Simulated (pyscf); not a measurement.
Cl–GeH₂–Ge(Cl)(Cl)–Cl → Cl–Ge(Cl)(Cl)–Cl + germylene (GeH₂) [singlet] (1,1-elimination; singlet surface; Cl–Ge, Ge–Ge broken, Cl–Ge formed). Optimised with ωB97X-D3(BJ)/def2-SVP in PySCF. Energies in kcal/mol from the reactant's lowest minimum found.

```csv
level,barrier,reaction energy
ωB97X-D3(BJ)/def2-TZVP,49.0,+55.9
r²SCAN/def2-TZVP,…,+53.3
B3LYP-D3(BJ)/def2-TZVP,45.7,+49.0
PBE0-D3(BJ)/def2-TZVP,47.6,+53.4
M06-2X/def2-TZVP,…,…
HF/def2-TZVP,56.1,+42.5
```

What belongs in the gaps?


- r²SCAN/def2-TZVP, barrier: 47.8
- M06-2X/def2-TZVP, barrier: 45.6
- M06-2X/def2-TZVP, reaction energy: +47.8

On the product side the descent ends in a bound adduct, 9.2 kcal/mol under the separated species and 2.3 kcal/mol under the saddle at ωB97X-D3(BJ)/def2-TZVP. At ωB97X-D3(BJ)/def2-TZVP, r²SCAN, B3LYP-D3(BJ), PBE0-D3(BJ), M06-2X the saddle lies under the separated products, which points to a path from their complex (located at ωB97X-D3(BJ) alone), and parting the products costs more than the saddle. One saddle was located; it need not be the lowest between these sides. Elements up to Kr have no core potential and no relativistic terms here.
